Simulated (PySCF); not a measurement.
CrO3, charge +1, doublet (typed; the unrestricted solution is spin-contaminated), at a GFN2-xTB geometry (such geometries of metal compounds can be far from the true shape) (the multiplicity is a formal guess).

The PySCF input:
```python
from pyscf import gto, scf, dft

mol = gto.Mole()
mol.atom = '''
    Cr    0.145434   -0.127796   -0.171914
    O    -1.177088   -0.916804    0.075688
    O    -0.189142    1.290126   -0.729105
    O     0.929926    0.010065    1.169158
'''
mol.basis = 'sto-3g'
mol.charge = 1
mol.spin = 1
mol.verbose = 4
mol.build()

mf = dft.UKS(mol)
mf.xc = 'camb3lyp'
mf.grids.atom_grid = (99, 590)
mf.grids.prune = None
mf.kernel()
```

Task: Give the Mulliken (on the basis functions themselves) charges in atom order at the level CAMB3LYP/STO-3G in PySCF.

Result: Cr1 1.28, O2 -0.09, O3 -0.09, O4 -0.09

Task: What is the computed total energy (CAMB3LYP/STO-3G)?

Result: -1255.7791 Eh

Task: Estimate the nuclear repulsion energy that CAMB3LYP/STO-3G returns for this input.

Result: 235.2855 Eh

Task: Estimate the <S^2> that CAMB3LYP/STO-3G returns for this input.

Result: 0.877

These values belong to the state on which the SCF converged, which isn't shown to be the lowest.
